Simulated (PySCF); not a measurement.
A species of formula C5H9NO has this rotational fingerprint, computed with PBE0/pcSseg-1 in PySCF (dipole) on a GFN2-xTB geometry, gas phase:

* Rotational constants: A = 9048, B = 1274, C = 1212 MHz
* Dipole components: |μa| = 1.61 D, |μb| = 0.00 D, |μc| = 0.52 D
* Inertial defect: -35.65 u·Å²
* κ: -0.98

Question: Which structure is it? (One computed conformer of each.)
A. `[CH2:1]=[CH:2][C@H:3]([CH3:4])[C:5]([NH2:6])=[O:7]` with C1–C2–C3–C4 -130°, C2–C3–C5–N6 -70°, C3–C5–N6–H 175° and 8°
B. `[CH3:1]/[N:2]=[CH:3]/[CH:4]1[CH2:5][O:6][CH2:7]1` with N2–C3–C4–C5 -131°
C. `[CH3:1][N:2]1[CH2:3][CH2:4][CH2:5][C:6]1=[O:7]` with C1–N2–C3–C4 168°, N2–C3–C4–C5 25°, C3–C4–C5–C6 -24°, C4–C5–C6–O7 -166° (N-methylpyrrolidin-2-one)
D. `[CH3:1][C:2](=[O:3])[CH:4]1[CH2:5][NH:6][CH2:7]1` with C1–C2–C4–C5 -179°, C2–C4–C5–N6 -126°, C4–C5–N6–C7 12°, C5–N6–C7–C4 -12°, C2–C4–C7–N6 129°
E. `[CH2:1]=[CH:2][C:3](=[O:4])[CH2:5][CH2:6][NH2:7]` with C1–C2–C3–O4 2°, C2–C3–C5–C6 -179°, C3–C5–C6–N7 180°, C5–C6–N7–H -60° and 60°

Answer: B. It is C/N=C/C1COC1, a near-prolate asymmetric top, point group Cs. The candidates at the same level (rigid rotor, commonest isotopes):

```json
{"SMILES": "C=CC(=O)CCN", "A (MHz)": "8453", "B (MHz)": "1208", "C (MHz)": "1077", "μa (D)": "1.18", "μb (D)": "3.60", "μc (D)": "0.04", "Δ (u·Å²)": "-9.01", "point group": "near Cs", "rotor": "near-prolate asymmetric top"}
{"SMILES": "C=C[C@H](C)C(N)=O", "A (MHz)": "3557", "B (MHz)": "2279", "C (MHz)": "1564", "μa (D)": "2.41", "μb (D)": "2.10", "μc (D)": "1.29", "Δ (u·Å²)": "-40.65", "point group": "C1", "rotor": "asymmetric top"}
{"SMILES": "CC(=O)C1CNC1", "A (MHz)": "5300", "B (MHz)": "1949", "C (MHz)": "1639", "μa (D)": "0.32", "μb (D)": "2.03", "μc (D)": "0.33", "Δ (u·Å²)": "-46.25", "point group": "C1", "rotor": "asymmetric top"}
{"SMILES": "CN1CCCC1=O", "A (MHz)": "3806", "B (MHz)": "3029", "C (MHz)": "1777", "μa (D)": "2.26", "μb (D)": "3.33", "μc (D)": "0.21", "Δ (u·Å²)": "-15.16", "point group": "C1", "rotor": "asymmetric top"}
{"SMILES": "C/N=C/C1COC1", "A (MHz)": "9048", "B (MHz)": "1274", "C (MHz)": "1212", "μa (D)": "1.61", "μb (D)": "0.00", "μc (D)": "0.52", "Δ (u·Å²)": "-35.65", "point group": "Cs", "rotor": "near-prolate asymmetric top"}
```

`C=C[C@H](C)C(N)=O` has B 79 % too high; `CC(=O)C1CNC1` has B 53 % too high; `C=CC(=O)CCN` has C 11 % too low; `CN1CCCC1=O` has B 138 % too high. In the right answer the mirror of this Cs structure is the ac plane, so μb vanishes by symmetry (the 0.01 D computed is a residue). No structure here is proved a minimum.

Cost: 5 timed runs behind this (PBE0/pcSseg-1 NMR shielding; inputs of 16 atoms) needed 15 to 34 s of wall time each (median 21 s), on one thread of Arm Neoverse V2 (where recorded). Some hosts were shared with other jobs, which can slow a run.
